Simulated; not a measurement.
Input (PBE0/def2-TZVP):

Input:
```yaml
crystal:
  periodic: [false, false, false]
  atoms:
    - {symbol: Al, position_ang: [0.51373138, -0.10586590, 0.27596507]}
    - {symbol: C, position_ang: [-0.06661567, 1.32950840, -0.95262906]}
    - {symbol: H, position_ang: [-0.92803417, 1.84076126, -0.51366780]}
    - {symbol: H, position_ang: [-0.38376505, 0.87718242, -1.89651772]}
    - {symbol: H, position_ang: [0.71765315, 2.05903835, -1.15229376]}
    - {symbol: F, position_ang: [-0.63162976, -1.26419730, 0.63230086]}
basis:
  gaussian:
    orbitals: def2-TZVP
hamiltonian:
  xc: {name: PBE0}
magnetization: {spin_polarized: true, initial_magnetization: 1}
relax: {f_tol: 0.003, max_steps: 100}
```

End of the output:

```
integrals: 0.03 GiB planned
747 factors; their error is unknown
mean field: 0.42 GiB planned
mean field -10395.58873314 eV, -382.0308395599 hartree, gradient 1.9e-5 eV, S^2 0.752644; 0 other end points of the search recorded, 0 dependent functions left out
the calculation of the forces begins
reference -10395.58876191 eV, -382.0308406170 hartree; 16, 15 occupied and 101, 102 virtual orbitals, 747 factors
relax step   2: F+E_penalty+E_count = -10395.58873314 eV  Δ(F+E_penalty+E_count) = -9.678e-4 eV  max|allowed force component| = 9.562e-2 eV/Å  Δτ_max = 0.0048 Å  (28 SCF iters, accepted)
these checks for a lower state are left out or cut short: starts, cluster_reference, orbital_swaps, neighbouring_geometries, increment
integrals: 0.03 GiB planned
747 factors; their error is unknown
mean field: 0.42 GiB planned
mean field evaluation 32: about -10395.5891 eV, gradient 1.9e-5 eV
mean field -10395.58914526 eV, -382.0308547050 hartree, gradient 1.9e-5 eV, S^2 0.752584; 0 other end points of the search recorded, 0 dependent functions left out
the calculation of the forces begins
reference -10395.58917404 eV, -382.0308557627 hartree; 16, 15 occupied and 101, 102 virtual orbitals, 747 factors
relax step   3: F+E_penalty+E_count = -10395.58914526 eV  Δ(F+E_penalty+E_count) = -4.121e-4 eV  max|allowed force component| = 1.778e-3 eV/Å  Δτ_max = 0.0034 Å  (34 SCF iters, accepted)
integrals: 0.03 GiB planned
747 factors; their error is unknown
mean field: 0.42 GiB planned
mean field -10395.58914526 eV, -382.0308547050 hartree, gradient 2.1e-5 eV, S^2 0.752584; 1 other end points of the search recorded, 0 dependent functions left out
the calculation of the forces begins
reference -10395.58917404 eV, -382.0308557627 hartree; 16, 15 occupied and 101, 102 virtual orbitals, 747 factors
Total energy: -10395.58917404 eV, -382.0308557627 hartree
Atom 0 at     0.507717    -0.102806     0.271465 Å, force     0.000119    -0.000010     0.000054 eV/Å
Atom 1 at    -0.066648     1.326166    -0.950313 Å, force    -0.000422    -0.001777     0.001073 eV/Å
Atom 2 at    -0.928703     1.841184    -0.514637 Å, force     0.000555     0.001042    -0.000299 eV/Å
Atom 3 at    -0.384631     0.877955    -1.896986 Å, force     0.000656     0.000865    -0.000554 eV/Å
Atom 4 at     0.719879     2.055186    -1.148733 Å, force    -0.000427     0.001389    -0.001136 eV/Å
Atom 5 at    -0.626274    -1.261258     0.632361 Å, force    -0.000481    -0.001508     0.000861 eV/Å
Dipole moment:     0.194265     0.311003    -0.140249 e Å
```

It need not be the lowest isomer of its formula.
